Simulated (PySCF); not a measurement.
How methods differ on the excitation energy of Ac+

Ac+ [Rn] 7s2 (1S) → Ac+ [Rn] 6d1 7s1 (3D), as a difference of total energies. Calculation: PySCF 2.14, in cc-pVDZ-X2C; scalar relativity by spin-free X2C-1e. Correlated levels: valence: [Xe] 4f14 5d10 frozen; valence and next inner shell: [Kr] 4d10 4f14 frozen. The calculations carry no spin-orbit coupling.

```tsv
method	excitation energy (eV)
UHF	0.289
LDA	0.660
PBE	0.441
PBE0	0.400
r2SCAN	-0.045
MP2 (valence)	0.866
SCS-MP2 (valence)	0.944
MP2 (valence and next inner shell)	1.055
SCS-MP2 (valence and next inner shell)	1.097
```

Task: How much does correlation contribute at MP2 (valence and next inner shell)?

Result: 1.055 − (0.289) = 0.766 eV, measured against UHF.

Errors of the correlated levels include the incompleteness of this basis and the frozen core.

For comparison: 0.765 eV (measured; NIST levels, between the centres of gravity of the two terms).
